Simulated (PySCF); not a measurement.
B(Cl)3(NH3) (BCl3H3N), SMILES ClB(Cl)Cl.N (of its parts, which are bonded in the computed structure), neutral, multiplicity 1.

Geometry optimised at PBE0-D3(BJ)/def2-SVP. The structure was generated by enumeration; whether it is a known compound was not checked.

Level of theory: M06-2X/def2-TZVP (PySCF).

Symmetry labels are those of the subgroup Cs that the program uses (full group C3v).

Computed valence orbital energies around the gap with their symmetry:
```json
[
 {"orbital": "HOMO−7", "symmetry": "A'", "energy (eV)": "-12.66"},
 {"orbital": "HOMO−6", "symmetry": "A\"", "energy (eV)": "-12.66"},
 {"orbital": "HOMO−5", "symmetry": "A'", "energy (eV)": "-10.48"},
 {"orbital": "HOMO−4", "symmetry": "A\"", "energy (eV)": "-10.48"},
 {"orbital": "HOMO−3", "symmetry": "A'", "energy (eV)": "-10.39"},
 {"orbital": "HOMO−2", "symmetry": "A'", "energy (eV)": "-9.86"},
 {"orbital": "HOMO−1", "symmetry": "A\"", "energy (eV)": "-9.86"},
 {"orbital": "HOMO", "symmetry": "A\"", "energy (eV)": "-9.41"},
 {"orbital": "LUMO", "symmetry": "A'", "energy (eV)": "0.26"},
 {"orbital": "LUMO+1", "symmetry": "A\"", "energy (eV)": "1.91"},
 {"orbital": "LUMO+2", "symmetry": "A'", "energy (eV)": "1.91"},
 {"orbital": "LUMO+3", "symmetry": "A'", "energy (eV)": "2.92"}
]
```
